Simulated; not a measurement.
A set of 12 reactions (ligand exchange), with CCSD(T)/CBS values in kJ/mol:

```
                                                                           reaction      ΔE
           `FCSC[SiH3]` + `[OH][Al]([OH])[Cl]` → `[OH][Al]([Cl])[O][SiH3]` + `CSCF`  -113.4
             `CNB[SiH3]` + `[OH][Ga]([Br])[Br]` → `[SiH3][O][Ga]([Br])[Br]` + `BNC`  -112.2
                                  `O[SiH2]PS` + `N[SiH3]` → `[SiH3]NPS` + `O[SiH3]`    16.5
              `O[SiH2]N[SiH2][SiH3]` + `[AsH3]` → `O[SiH2][AsH2]` + `N[SiH2][SiH3]`    53.8
                                  `BB[SiH2]O` + `O[SiH3]` → `O[SiH2]BO[SiH3]` + BH₃   -95.8
                                        `BB[SiH2]O` + `CNBN` → `BNBNC` + `B[SiH2]O`   -87.1
                                              `[NH2][MgH]` + H–F → `[F][MgH]` + NH₃  -125.4
`[NH2][GeH2][O][SiH](N)F` + `[OH][SnH3]` → `N[SiH](F)[O][SnH3]` + `[NH2][GeH2][OH]`     2.3
                  `BC[SiH2]F` + `F[SiH2]N[SiH3]` → `BN([SiH3])[SiH2]F` + `C[SiH2]F`  -103.3
                     `FCSC[SiH3]` + `[SH][AlH][SH]` → `[SiH3][S][AlH][SH]` + `CSCF`   -68.3
                  `O=CC(O)[SiH2]O` + `O[SiH]1C=C1` → `O[SiH2]O[SiH]1C=C1` + `O=CCO`  -124.1
                            `O=CC(O)[SiH2]O` + `OC(O)F` → `O[SiH2]OC(O)F` + `O=CCO`  -114.2
```

Program: an electronic-structure code. Geometries: PBE0-D4/def2-TZVP. ΔE: electronic, gas phase. CCSD(T)/CBS adds triple-zeta CCSD(T) − MP2 to the extrapolated MP2 energy (def2 sets, frozen cores). This one scheme is used for every species. Functionals use def2-TZVPP. B3LYP here is the variant with VWN-RPA as its local correlation; programs differ in this. def2 core potentials past Kr. For As, Br, Ga, Ge, Mg, Sn outer-core shells are correlated without core-valence functions, which leaves a few kJ/mol of doubt a bond. Scalar relativity is left out up to krypton. One conformer a species, not always the lowest. Close contacts that the SMILES don't draw, and that count in the energies: H···B 1.34 Å in `BB[SiH2]O`.

Task: Give the mean, mean absolute and largest difference (level minus CCSD(T)/CBS, kJ/mol) for: PBE-D4, PBE0-D4, ωB97X-V, ωB97M-V, B2PLYP, B3LYP, MP2/def2-TZVPP, CCSD/def2-TZVPP, CCSD(T)/def2-TZVPP, HF/def2-QZVPP, MP2/def2-QZVPP, SCS-MP2/def2-QZVPP, MP2/CBS(def2), CCSD/CBS(def2). (Best estimate.)

Result: The calculation gave: 
| level | mean | mean absolute | largest |
| --- | --- | --- | --- |
| PBE-D4 | 12.4 | 14.4 | 35.0 |
| PBE0-D4 | 7.1 | 8.7 | 19.2 |
| ωB97X-V | -1.4 | 3.3 | -12.7 |
| ωB97M-V | 1.1 | 1.9 | 3.6 |
| B2PLYP | -4.2 | 4.7 | -16.1 |
| B3LYP | -4.5 | 5.9 | -19.4 |
| MP2/def2-TZVPP | -0.2 | 2.5 | -7.3 |
| CCSD/def2-TZVPP | -4.4 | 6.0 | -22.1 |
| CCSD(T)/def2-TZVPP | -0.7 | 2.7 | -8.6 |
| HF/def2-QZVPP | -27.5 | 28.7 | -101.6 |
| MP2/def2-QZVPP | -0.1 | 2.9 | -8.1 |
| SCS-MP2/def2-QZVPP | -5.8 | 6.3 | -17.2 |
| MP2/CBS(def2) | 0.6 | 3.1 | 11.2 |
| CCSD/CBS(def2) | -3.7 | 4.0 | -13.5 |

The largest T1 diagnostic in the set is 0.014, for `O=CC(O)[SiH2]O` (customary mark 0.02).

CCSD(T)/CBS is a level of theory with its own doubt, and the functionals carry their triple-zeta basis error, so these figures describe this set and don't rank the functionals.

Wall times of runs on species here (2 to 14 atoms): PBE-D4/def2-TZVPP single point (42 runs), 0.2 to 6 s each on 2 to 4 threads, plus one NVIDIA H100 GPU for 2 of the runs; B97M-V/def2-TZVPP single point (33 runs), 0.45 to 21 s each on 2 to 4 threads; wB97M-V/def2-TZVPP single point (42 runs), 0.55 to 36 s each on 2 to 4 threads, plus one NVIDIA H100 GPU for 2 of the runs; CCSD(T)/def2-QZVPP single point (12 runs), 0.75 s to 2.5 min each on 2 to 4 threads, plus one NVIDIA H100 GPU for 4 of the runs; PBE0-D4/def2-TZVP relaxation (42 runs), 0.76 to 95 s each on 2 to 4 threads, plus one NVIDIA H100 GPU for 5 of the runs; PBE0-D4/def2-TZVP vibrational analysis (32 runs), 1.2 s to 3.5 min each on 2 to 4 threads, plus one NVIDIA H100 GPU for 2 of the runs. They ran on various AMD EPYC, Arm Neoverse and Intel Xeon processors (where recorded). Some hosts and some GPUs were shared with other jobs. The program was a development build.
